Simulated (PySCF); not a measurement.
**Worked example for benzotrifluoride: ionisation energy to the radical cation**

Structure: `FC(F)(F)c1ccccc1` (C7H5F3).

These are calculated values, B3LYP-D3(BJ)/ma-def2-SVP in PySCF (grid level 2) at geometries from PBE0-D3(BJ)/ma-def2-SVP. The prefix ma- adds one diffuse s and one diffuse p function on all atoms but H. Zero-point energies come from unscaled GFN2-xTB harmonic frequencies. These were taken at the GFN2-xTB minima.

```jsonl
{"state": "parent", "structure": "parent", "E / Eh": "-568.919599"}
{"state": "radical cation", "structure": "parent", "E / Eh": "-568.557465"}
{"state": "radical cation", "structure": "radical cation", "E / Eh": "-568.564612"}
{"state": "parent", "structure": "radical cation", "E / Eh": "-568.912597"}
```

Zero-point energy of the radical cation less that of the parent: -0.130 eV. 1 Eh = 27.2114 eV.

**Question.** Work out the vertical and adiabatic ionisation energy.

**Answer.** Vertical: (-568.557465) − (-568.919599) = 0.362134 Eh = 9.85 eV. Adiabatic: 0.354987 Eh = 9.660 eV, and 9.53 eV with zero-point energy.

**Question.** And the inner reorganisation energy of self-exchange?

**Answer.** The radical cation relaxes by 194.5 meV and the parent by 190.6 meV, so λ = 385 meV.

Known limits: ma-def2-SVP is a small basis, whose errors can reach tens of kJ/mol.

Cost: 5 timed runs behind this (inputs of 15 atoms) needed 10 s to 14 min of wall time each (median 25 s), on one thread of Arm Neoverse V2. The hosts were shared with other jobs, which can slow a run.
